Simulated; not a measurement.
Molecular dynamics of CH$_{4}$BFSi

Input file:

```yaml
crystal:
  periodic: [false, false, false]
  atoms:
    - { symbol: B, position_ang: [-0.068466, 1.871753, -0.324915] }
    - { symbol: Si, position_ang: [0.839953, 0.100101, -0.451681] }
    - { symbol: C, position_ang: [0.131787, -1.18792, 0.346512] }
    - { symbol: F, position_ang: [-1.104023, -0.954929, 0.919154] }
    - { symbol: H, position_ang: [-0.824149, 2.109231, 0.531879] }
    - { symbol: H, position_ang: [-0.225175, 2.814198, -1.10705] }
    - { symbol: H, position_ang: [2.09644, -0.312884, -0.885999] }
    - { symbol: H, position_ang: [0.3494, -2.227875, 0.537293] }
magnetization:
  spin_polarized: true
basis:
  gaussian: { orbitals: "6-31G" }
hamiltonian:
  xc: { name: BHLYP }
  dispersion: d4
md:
  timestep: 0.5
  n_steps: 166
  ensemble: nvt_langevin
  temperature: 400.0
  initial_velocities: maxwell_boltzmann
  seed: 869066
  friction: 0.005
  temperature_schedule:
    - { n_steps: 41, end_temperature: 400.0 }
    - { n_steps: 125, end_temperature: 800.0 }
```

Run as:

```bash
$ dft run input.yaml --threads 1 --pin off --max-ram 2048MiB --backend cpu --events-out ev --progress --plain --runs-dir out
```

It goes on from the last frame of an earlier run, with new velocities.

Output, in part (step lines, the closing report, with atoms numbered from 0):

```
md step     0: t =     0.00 fs  T =   350.0 K (target 400.0 K)  F+E_penalty+E_count = -12365.04740040 eV  E_kin = 0.361928 eV  (55 SCF iters)
[... lines left out ...]
Total energy: -12365.28568789 eV, -454.4158675385 hartree
Atom 0 at     0.174514     1.865268    -0.650108 Å, force     1.681950     1.477573    -0.121077 eV/Å
Atom 1 at     0.850955     0.068594    -0.333226 Å, force     0.579222    -0.673389     0.152941 eV/Å
Atom 2 at    -0.098183    -1.265247     0.440558 Å, force     0.273292     3.064943    -0.880452 eV/Å
Atom 3 at    -1.376427    -0.905771     0.831748 Å, force    -0.051421    -0.635839     0.023504 eV/Å
Atom 4 at    -0.747733     2.481747    -0.334971 Å, force    -1.211402    -0.388135     0.249088 eV/Å
Atom 5 at     0.996693     2.681441    -1.070326 Å, force    -0.321391    -0.975991    -0.024328 eV/Å
Atom 6 at     2.363656    -0.170961    -0.556094 Å, force    -1.086102    -0.152172     0.076142 eV/Å
Atom 7 at     0.189632    -2.237994     0.640857 Å, force     0.135853    -1.716991     0.524183 eV/Å
Dipole moment:     0.273719    -0.191110    -0.089243 e Å
```

The steps, from the saved trajectory:

```
time (fs)  T (K)  potential energy less start (eV)
      0.0    350                             0.000
      2.5    513                            -0.185
      5.0    632                            -0.347
      7.5    579                            -0.321
     10.0    402                            -0.166
     12.5    520                            -0.270
     15.0    414                            -0.206
     17.5    493                            -0.300
     20.0    607                            -0.403
     22.5    372                            -0.236
     25.0    466                            -0.338
     27.5    432                            -0.321
     30.0    424                            -0.288
     32.5    460                            -0.380
     35.0    368                            -0.261
     37.5    361                            -0.267
     40.0    324                            -0.265
     42.5    357                            -0.249
     45.0    308                            -0.197
     47.5    258                            -0.166
     50.0    303                            -0.201
     52.5    317                            -0.199
     55.0    402                            -0.285
     57.5    402                            -0.322
     60.0    433                            -0.353
     62.5    590                            -0.475
     65.0    488                            -0.341
     67.5    401                            -0.242
     70.0    369                            -0.227
     72.5    291                            -0.139
     75.0    464                            -0.274
     77.5    516                            -0.296
     80.0    486                            -0.282
     82.5    445                            -0.241
```

All steps were run. The schedule's set-point averaged 667 K over the second half and the system 396 K, so it lags behind the ramp. A run of 0.083 ps of so small a system gives no equilibrium averages. Limits of this set-up: no polarisation functions.

The same pairs are bonded in the first frame and the last. Pairs count as bonded within 1.25 times the sum of covalent radii (0.12 Å more for H–H).

Last frame:

```xyz
8
Properties=species:S:1:pos:R:3
B 0.174 1.865 -0.650
Si 0.851 0.069 -0.333
C -0.098 -1.265 0.441
F -1.376 -0.906 0.832
H -0.748 2.482 -0.335
H 0.997 2.681 -1.070
H 2.364 -0.171 -0.556
H 0.190 -2.238 0.641
```

The run took 4.9 min on 1 thread of Intel(R) Xeon(R) 6975P-C (Granite Rapids), with other jobs on the host, peak memory 0.16 GiB.
